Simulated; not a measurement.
Reactions of C₂H₆MgS₂ (`C[S][Mg][S]C`).

Calculated with an electronic-structure code (gas phase, PBE0-D4/def2-TZVP geometries, no zero-point term in ΔE). CBS: MP2 limit from def2 TZ/QZ plus the TZ coupled-cluster correction, frozen cores. This one scheme is used for every species, atoms too. Open shells (•) are unrestricted, without spin–orbit coupling. Spin–orbit coupling would lower the free atoms: a little for C, S. Elements past krypton have def2 core potentials. Bonds to Mg, Sn are less sure, by a few kJ/mol each and by 10 to 20 or more in all where they break to atoms, as the def2 sets lack core-valence functions. One conformer a species, not always the lowest.

**Question.** Order these by ΔE at CCSD(T)/CBS, lowest first. (An estimate is asked.)
A. `C[S][Mg][S]C` + `OB(O)S` → `COB(O)S` + `C[S][Mg][SH]`
B. `C[S][Mg][S]C` + H₂O → `C[S][Mg][OH]` + CH₃SH
C. `C[S][Mg][S]C` + silanol → `C[S][Mg][O][SiH3]` + CH₃SH
D. `C[S][Mg][S]C` + H–F → `C[S][Mg][F]` + CH₃SH
E. `C[S][Mg][S]C` + `[OH][SnH]([OH])[Cl]` → `C[O][SnH]([OH])[Cl]` + `C[S][Mg][SH]`
F. `C[S][Mg][S]C` + H₂S → `C[S][Mg][SH]` + CH₃SH
G. `C[S][Mg][S]C` → `[CH2]` (triplet) + `C[S][Mg][SH]`
H. `C[S][Mg][S]C` → 2 C• + 6 H• + Mg (atom) + 2 S•

**Answer.** D (-60.4 kJ/mol), C (-44.6 kJ/mol), F (-18.3 kJ/mol), B (-2.8 kJ/mol), A (+14.5 kJ/mol), E (+27.2 kJ/mol), G (+403.3 kJ/mol), H (+3702.6 kJ/mol).

Largest T1 diagnostic: 0.013, for `[OH][SnH]([OH])[Cl]`.

Wall times of runs on species here (2 to 11 atoms): PBE0-D4/def2-TZVP relaxation (15 runs), 0.6 s to 1.9 min each on 2 to 4 threads, plus one NVIDIA H100 GPU for 3 of the runs; PBE0-D4/def2-TZVP vibrational analysis (12 runs), 0.8 s to 1.8 min each on 2 to 4 threads, plus one NVIDIA H100 GPU for one of the runs. They ran on AMD EPYC 7R13 or Intel Xeon 6975P-C (where recorded). Some hosts and some GPUs were shared, and the program was a development build.
